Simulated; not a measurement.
Coupled-cluster diagnostics for the cluster Nb₂C₂ (the lowest singlet isomer of a short search).

Geometry of the singlet (PBE-D4/def2-TZVP):

```xyz
4

Nb    0.305   -0.022   -1.243
Nb   -0.160   -0.402    1.205
C     1.191    0.619    0.322
C    -1.336   -0.196   -0.284
```

In the def2 sets Nb takes a core potential; there is no spin–orbit coupling. Correlated methods freeze 2 core orbitals; core or outer-core shells of Nb are correlated, in sets that lack core-valence functions. At PBE0-D4/def2-TZVP a triplet of charge 0 lies 0.14 eV below the restricted singlet, each at its own geometry. The structure comes from a short search, and lower isomers may exist.

(1) Estimate the CCSD(T) correlation energy, the shares of MP2 and (T), T1 and the reference's ⟨S²⟩ for: charge 0, singlet, own geometry in def2-TZVPP; and the rough time on 4 threads of Arm Neoverse V1 on a shared host.

Results:

(1) 
```csv
state,basis,correlation (eV),MP2 share (%),(T) share (%),T1,⟨S²⟩ (pure),wall time,remarks
"charge 0, singlet, own geometry",def2-TZVPP,-36.403,105.9,8.9,0.040,0.00 (0.00),71 s,restricted SCF unstable
```
Customary marks for T1 are 0.02 (closed shells), 0.045 (open shells) and about 0.05 (3d metals). T1 exceeds 0.02 in 1 of 1 rows and 0.045 in 0; the higher it lies, the less the single-reference result can be trusted.
